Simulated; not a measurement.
Consider the ligand exchange at the Si–C bond: `C#C[SiH3]` + `CO[Si](O)(O)O` → `CO[Si](O)(O)O[SiH3]` + acetylene.

Gas-phase electronic energies from the program, PBE0-D4/def2-TZVP geometries. CCSD(T)/CBS is the MP2 limit (def2-TZVPP, def2-QZVPP) plus CCSD(T) − MP2 in def2-TZVPP, frozen cores. This one scheme is used for every species. Functionals use def2-TZVPP. One conformer a species, not always the lowest.

`C#C[SiH3]`:

Cartesian coordinates in Å:
```
C 1.086 -1.403 -0.835
C 0.418 -0.540 -0.321
Si -0.591 0.764 0.455
H 1.676 -2.166 -1.288
H -1.375 0.180 1.570
H 0.300 1.829 0.976
H -1.514 1.337 -0.556
```

`CO[Si](O)(O)O`:

Z-matrix (Å, degrees):
```
C
O 1 1.410
H 1 1.095 2 111.5
H 1 1.095 2 111.5 3 -121.2
H 1 1.091 2 108.1 3 119.4
Si 2 1.626 1 123.6 3 60.3
O 6 1.632 2 113.0 1 -57.9
O 6 1.632 2 102.4 1 179.8
O 6 1.632 2 113.1 1 57.5
H 7 0.958 6 116.3 2 -59.2
H 8 0.958 6 116.2 2 179.7
H 9 0.958 6 116.3 2 60.0
```

`CO[Si](O)(O)O[SiH3]`:

Cartesian coordinates in Å:
```
C 2.008 -0.457 1.166
O 1.662 -0.554 -0.199
Si 0.303 0.060 -0.845
O 0.248 1.689 -0.883
O 0.231 -0.486 -2.377
O -0.954 -0.394 0.071
Si -2.454 0.075 0.535
H 2.162 0.586 1.463
H 2.939 -1.005 1.320
H 1.233 -0.893 1.803
H 0.756 2.127 -1.567
H 0.596 -1.356 -2.541
H -3.177 -1.131 1.010
H -3.195 0.681 -0.601
H -2.359 1.059 1.644
```

`C#C`:

Cartesian coordinates in Å:
```
C 0.270 -0.303 -0.440
C -0.270 0.303 0.440
H 0.749 -0.841 -1.224
H -0.749 0.841 1.224
```

CCSD(T)/CBS gives -75.5 kJ/mol.

Task: Another level gave -75.5 kJ/mol. Which?
A. PBE-D4/def2-TZVPP
B. HF/def2-TZVPP
C. ωB97M-V/def2-TZVPP
D. PBE0-D4/def2-TZVPP

Result: C. ωB97M-V -75.5, PBE0-D4 -67.3, PBE-D4 -60.7, HF/def2-TZVPP -90.1 kJ/mol.

Largest T1 diagnostic among the species: 0.013.

In def2-TZVPP, CCSD(T) changes the Hartree–Fock value by +15.0 kJ/mol (the triples alone add +2.8 kJ/mol) and MP2 changes it by +16.5 kJ/mol. From PBE to PBE0 (25 % exact exchange), in def2-TZVPP and without D4, ΔE moves by −6.7 kJ/mol.

CCSD(T)/CBS has its own doubt, a few kJ/mol and more with outer-core shells, so smaller differences from it don't rank the levels.

Wall times of runs on species here (4 to 15 atoms): PBE-D4/def2-TZVPP single point (4 runs), 0.4 to 2.8 s each on 2 to 4 threads, plus one NVIDIA H100 GPU for one of the runs; wB97M-V/def2-TZVPP single point (4 runs), 1.1 to 13 s each on 2 to 4 threads, plus one NVIDIA H100 GPU for one of the runs; CCSD(T)/def2-TZVPP single point (4 runs), 1.1 s to 6 min each on 2 to 4 threads, plus one NVIDIA H100 GPU for one of the runs; PBE0-D4/def2-TZVP vibrational analysis (3 runs), 6 s to 3.2 min each on 2 to 4 threads. They ran on AMD EPYC 7R13 or Arm Neoverse V2 (where recorded). Some hosts and some GPUs were shared, so the times are rough. The program was a development build.
